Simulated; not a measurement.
Results of a calculation; reference values are marked as such.
Md I, configuration [Rn] 5f13 7s2. Level of theory: non-relativistic Kohn-Sham, LDA (Slater exchange, Perdew-Wang correlation), spin-unpolarised, spherical densities, point nucleus; relativity is left out, which matters for an element this heavy (a radial shooting solver on a logarithmic mesh with Libxc functionals).

Normalised radial functions P(r) = r R(r), r in bohr:

| r | 5f | 7s |
|---|---|---|
| 0.002538 | 0.0000 | 0.0208 |
| 0.003524 | 0.0000 | 0.0259 |
| 0.004892 | 0.0000 | 0.0306 |
| 0.006791 | 0.0000 | 0.0335 |
| 0.009427 | 0.0002 | 0.0319 |
| 0.01309 | 0.0006 | 0.0227 |
| 0.01802 | 0.0018 | 0.0038 |
| 0.02502 | 0.0057 | -0.0239 |
| 0.03473 | 0.0169 | -0.0490 |
| 0.04821 | 0.0462 | -0.0497 |
| 0.06692 | 0.1136 | -0.0077 |
| 0.0929 | 0.2422 | 0.0565 |
| 0.129 | 0.4272 | 0.0686 |
| 0.1776 | 0.5754 | -0.0167 |
| 0.2465 | 0.5081 | -0.1029 |
| 0.3422 | 0.0773 | -0.0252 |
| 0.4751 | -0.5751 | 0.1315 |
| 0.6595 | -1.0347 | 0.0847 |
| 0.9156 | -1.0390 | -0.1480 |
| 1.271 | -0.7354 | -0.2349 |
| 1.75 | -0.4044 | -0.0323 |
| 2.43 | -0.1706 | 0.3021 |
| 3.373 | -0.0543 | 0.5142 |
| 4.682 | -0.0122 | 0.4920 |
| 6.5 | -0.0016 | 0.2992 |
| 9.023 | -0.0001 | 0.1086 |
| 12.53 | 0.0000 | 0.0210 |

5f: eigenvalue -15.022 eV, 1 radial node at r = 0.357 bohr, <r> = 0.998 bohr, 90 % of the charge inside 1.58 bohr. 7s: eigenvalue -3.482 eV, 6 radial nodes at r = 0.0189, 0.0697, 0.169, 0.360, 0.749, 1.81 bohr, <r> = 4.52 bohr, 90 % of the charge inside 6.66 bohr.

The run behind this took 2.8 s of wall time on one thread (processor not recorded).
